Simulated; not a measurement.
`[BH2][Zn][SiH2][ZnH]` + `CCCl` → `C[CH](Cl)[ZnH]` + `[BH2][Zn][SiH3]`  (formal exchange of groups at a Zn–Si bond)

Program: an electronic-structure code. Geometries: PBE0-D4/def2-TZVP. ΔE: electronic, gas phase. CCSD(T)/CBS is the MP2 limit (def2-TZVPP, def2-QZVPP) plus CCSD(T) − MP2 in def2-TZVPP, frozen cores. DFT in def2-TZVPP. B3LYP here is the variant with VWN-RPA as its local correlation; programs differ in this. Scalar relativity is left out up to krypton. Each species was taken in one conformer, which may not be the lowest.

```json
{"species": "`[BH2][Zn][SiH2][ZnH]`", "B3LYP-D4 energy (Eh)": "-3876.23962"}
{"species": "`CCCl`", "B3LYP-D4 energy (Eh)": "-539.49833"}
{"species": "`C[CH](Cl)[ZnH]`", "B3LYP-D4 energy (Eh)": "-2318.92223"}
{"species": "`[BH2][Zn][SiH3]`", "B3LYP-D4 energy (Eh)": "-2096.79179"}
```

Q: Work out ΔE.

A: ΔE = (-2318.92223) + (-2096.79179) − (-3876.23962) − (-539.49833) = 0.02393 Eh = +62.8 kJ/mol. CCSD(T)/CBS gives +61.7 kJ/mol.

Largest T1 diagnostic among the species: 0.015.

In def2-TZVPP, CCSD(T) changes the Hartree–Fock value by −7.7 kJ/mol (the triples alone add −1.0 kJ/mol) and MP2 changes it by −10.9 kJ/mol.

Wall-clock times of runs on species here: PBE0-D4/def2-TZVP vibrational analysis (3 runs), 39 s to 1.9 min each. They ran on 2 threads of AMD EPYC 7R13 or Arm Neoverse V1, plus one NVIDIA H100 GPU for one of the runs. Shared hosts and GPUs; development build.
